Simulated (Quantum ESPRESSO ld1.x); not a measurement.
Np33+, 60 electrons, occupied as [Kr] 4d10 4f14.

Method: Dirac Kohn-Sham, LDA (Slater exchange, Perdew-Zunger correlation), spin-unpolarised, spherical densities, point nucleus; computed with ld1.x of Quantum ESPRESSO 7.5.

Energy parts (eV):
total: -771390
kinetic: 954371
electron-nucleus: -1937243
Hartree: 223309
exchange-correlation: -11827

Orbitals (lengths in bohr, moments of r in powers of bohr):
orbital  occ.  eigenvalue (eV)      <r^2>       <r^4>      <r>  small-component weight
1s1/2       2          -119888  0.0002536   1.846e-07  0.01342                1.31e-01
2s1/2       2         -23303.7   0.003728  0.00002489  0.05555                3.09e-02
2p1/2       2         -22519.4   0.002563  0.00001419  0.04492                3.10e-02
2p3/2       4         -18476.5   0.003725  0.00002728  0.05528                2.61e-02
3s1/2       2         -6630.36    0.02407   0.0008804   0.1445                1.07e-02
3p1/2       2         -6274.56    0.02159   0.0007444   0.1357                1.06e-02
3p3/2       4         -5336.71    0.02766    0.001196   0.1542                9.16e-03
3d3/2       4         -4777.18    0.02068   0.0007516   0.1328                9.06e-03
3d5/2       6         -4587.43    0.02229   0.0008604   0.1382                8.70e-03
4s1/2       2         -2396.11     0.1095     0.01706   0.3113                3.96e-03
4p1/2       2         -2234.84     0.1086     0.01717   0.3089                3.87e-03
4p3/2       4         -1981.93     0.1339     0.02583   0.3437                3.33e-03
4d3/2       4         -1725.88     0.1309     0.02590   0.3375                3.13e-03
4d5/2       6         -1678.52     0.1384     0.02884   0.3475                3.01e-03
4f5/2       6         -1342.37     0.1252     0.02631   0.3291                2.69e-03
4f7/2       8         -1329.39     0.1285     0.02759   0.3337                2.64e-03

The highest occupied level is 4f7/2 at -1329.4 eV. For comparison, the ionisation energy in NIST's Atomic Spectra Database is 1280 eV (theoretical). In exact Kohn-Sham theory the highest level is minus the ionisation energy; the functional's error, spin-orbit coupling or QED terms that a run lacks, the filling of open shells and the uncertainty of a tabulated value can all part the two.

Timing: the run behind this took 0.98 s of wall time on one thread (processor not recorded).
